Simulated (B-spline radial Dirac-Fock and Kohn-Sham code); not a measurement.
Hs⁶⁵⁺: scattering cross sections and density moments

System: the Hs⁶⁵⁺ ion, [Kr] 4d7 (predicted ground configuration).

Model: Dirac-Fock densities. Program: a radial atomic solver.

```
Sum of ⟨r⟩                          : 6.098 bohr
Sum of ⟨r²⟩                         : 1.327 bohr²
Sum of ⟨1/r⟩                        : 936.23 per bohr
Langevin diamagnetic susceptibility : -1.05 × 10⁻⁶ cm³/mol
Lamb shielding (α²/3)Σ⟨1/r⟩         : 16620 ppm
```

Coherent scattering is the Thomson cross section weighted by f₀², without anomalous dispersion; incoherent scattering is Klein-Nishina weighted by S. The Lamb formula is the non-relativistic shielding expression. Electron correlation is left out. A dash stands where the photon energy is too low for the impulse approximation behind that column.

```tsv
hν (keV)	coherent (b)	incoherent (b)	incoherent per electron (b)
1	1228	–	–
2	1223	–	–
5	1186	–	–
17.4793	843.3	–	–
20	769.3	–	–
30	536.6	6.775	0.158
200	37.27	13.94	0.324
500	7.469	11.46	0.266
```

Incoherent scattering overtakes coherent scattering between 200 and 500 keV.

Values without a named source are computed, but for edge energies of neutral atoms, which are taken from tables.
